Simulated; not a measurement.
A set of 12 reactions (group exchange), with CCSD(T)/CBS values in kJ/mol:

```json
{"reaction": "`C[Te]B(O)O` + `CC(C)C(C)Cl` → `CC(C)[Te]B(O)O` + `CC(C)Cl`", "ΔE": "-3.6"}
{"reaction": "`[CH3][Zn][TeH]` + `C=O` → `O=C[TeH]` + `[CH3][ZnH]`", "ΔE": "136.4"}
{"reaction": "`CCC1=C[SiH2]1` + `[CH3][GeH]([CH3])[Br]` → `[CH3][Ge]([CH3])([CH3])[Br]` + `CC1=C[SiH2]1`", "ΔE": "-39.4"}
{"reaction": "`N[SiH2]N[SiH](N)Cl` + `NCN` → `N[SiH](N)Cl` + `NCN[SiH2]N`", "ΔE": "12.6"}
{"reaction": "`[SiH3]C[O][SnH3]` + `FC[SiH2][SiH3]` → `FC[SiH]([SiH3])[SiH3]` + `C[O][SnH3]`", "ΔE": "-21.0"}
{"reaction": "`C[Te][SiH2][SiH3]` + `C#C[SiH3]` → `C#C[SiH2][Te]C` + `[SiH3][SiH3]`", "ΔE": "3.5"}
{"reaction": "`[AlH2][BH]C[SeH]` + `CI` → `[AlH2][I]` + `CBC[SeH]`", "ΔE": "-245.6"}
{"reaction": "`SC[CH2][SnH3]` + `NCF` → `N[CH](F)[SnH3]` + `CCS`", "ΔE": "18.0"}
{"reaction": "`[Cl][GeH2][GeH3]` + `F[CH2][GeH2][GeH3]` → `[GeH3][GeH2][GeH2][GeH3]` + `FCCl`", "ΔE": "50.3"}
{"reaction": "`O=C[Te][SiH3]` + `[CH3][SbH][CH3]` → `[CH3][Sb]([CH3])[SiH3]` + `O=C[TeH]`", "ΔE": "26.4"}
{"reaction": "`F[SiH2][CH2][SnH2][F]` + `CF` → `[F][SnH2][F]` + `CC[SiH2]F`", "ΔE": "-100.4"}
{"reaction": "`F[SiH2][CH2][SnH2][F]` + `CCC` → `C[CH2][SnH2][F]` + `CC[SiH2]F`", "ΔE": "28.8"}
```

Calculated with an electronic-structure code (gas phase, PBE0-D4/def2-TZVP geometries, no zero-point term in ΔE). CCSD(T)/CBS adds triple-zeta CCSD(T) − MP2 to the extrapolated MP2 energy (def2 sets, frozen cores). This one scheme is used for every species. Functionals use def2-TZVPP. Elements past krypton have def2 core potentials. For Br, Ge, I, Sb, Se, Sn, Te outer-core shells are correlated without core-valence functions, which leaves a few kJ/mol of doubt a bond. Scalar relativity is left out up to krypton. One conformer a species, not always the lowest. Close contacts that the SMILES don't draw, and that count in the energies: Se···Al 2.75 Å in `[AlH2][BH]C[SeH]`; Se···B 2.35 Å in `CBC[SeH]`.

(1) Give the mean, mean absolute and largest difference (level minus CCSD(T)/CBS, kJ/mol) for: PBE-D4, r2SCAN-D4, PBE0-D4, ωB97X-V, B2PLYP, PBE, r2SCAN, PBE0, MP2/def2-TZVPP, CCSD/def2-TZVPP, HF/def2-QZVPP, MP2/def2-QZVPP, HF/CBS(def2), MP2/CBS(def2). (Best estimate.)

The largest T1 diagnostic in the set is 0.016, for `O=C[TeH]` (customary mark 0.02).

CCSD(T)/CBS is a level of theory with its own doubt, and the functionals carry their triple-zeta basis error, so these figures describe this set and don't rank the functionals.

Results:

(1) Computed: 
```json
{"level": "PBE-D4", "mean": "-5.4", "mean absolute": "7.0", "largest": "-33.6"}
{"level": "r2SCAN-D4", "mean": "-4.4", "mean absolute": "4.5", "largest": "-26.3"}
{"level": "PBE0-D4", "mean": "-2.8", "mean absolute": "3.6", "largest": "-13.0"}
{"level": "ωB97X-V", "mean": "-0.5", "mean absolute": "3.0", "largest": "-7.8"}
{"level": "B2PLYP", "mean": "-1.9", "mean absolute": "3.7", "largest": "-12.2"}
{"level": "PBE", "mean": "-5.4", "mean absolute": "6.9", "largest": "-32.3"}
{"level": "r2SCAN", "mean": "-4.4", "mean absolute": "4.7", "largest": "-26.2"}
{"level": "PBE0", "mean": "-2.8", "mean absolute": "3.3", "largest": "-12.1"}
{"level": "MP2/def2-TZVPP", "mean": "-1.5", "mean absolute": "3.6", "largest": "-17.3"}
{"level": "CCSD/def2-TZVPP", "mean": "0.5", "mean absolute": "1.5", "largest": "4.1"}
{"level": "HF/def2-QZVPP", "mean": "4.4", "mean absolute": "7.8", "largest": "26.8"}
{"level": "MP2/def2-QZVPP", "mean": "-1.3", "mean absolute": "3.2", "largest": "-16.9"}
{"level": "HF/CBS(def2)", "mean": "4.4", "mean absolute": "7.9", "largest": "26.8"}
{"level": "MP2/CBS(def2)", "mean": "-1.1", "mean absolute": "3.5", "largest": "-17.0"}
```

Wall-clock times of runs on species here (4 to 17 atoms): PBE-D4/def2-TZVPP single point (45 runs), 0.4 to 24 s each on 2 to 4 threads, plus one NVIDIA H100 GPU for 6 of the runs; r2SCAN-D4/def2-TZVPP single point (45 runs), 0.75 to 13 s each on 2 to 4 threads, plus one NVIDIA H100 GPU for 6 of the runs; wB97X-V/def2-TZVPP single point (45 runs), 0.95 to 18 s each on 2 to 4 threads, plus one NVIDIA H100 GPU for 6 of the runs; CCSD(T)/def2-QZVPP single point (6 runs), 7 to 63 s each on 2 to 4 threads, plus one NVIDIA H100 GPU for one of the runs; PBE0-D4/def2-TZVP relaxation (44 runs), 3.3 s to 1.9 min each on 2 to 4 threads, plus one NVIDIA H100 GPU for 10 of the runs; PBE0-D4/def2-TZVP vibrational analysis (29 runs), 4 s to 6.4 min each on 2 to 4 threads, plus one NVIDIA H100 GPU for 4 of the runs. They ran on various AMD EPYC, Arm Neoverse and Intel Xeon processors (where recorded). Some hosts and some GPUs were shared with other jobs. The program was a development build.
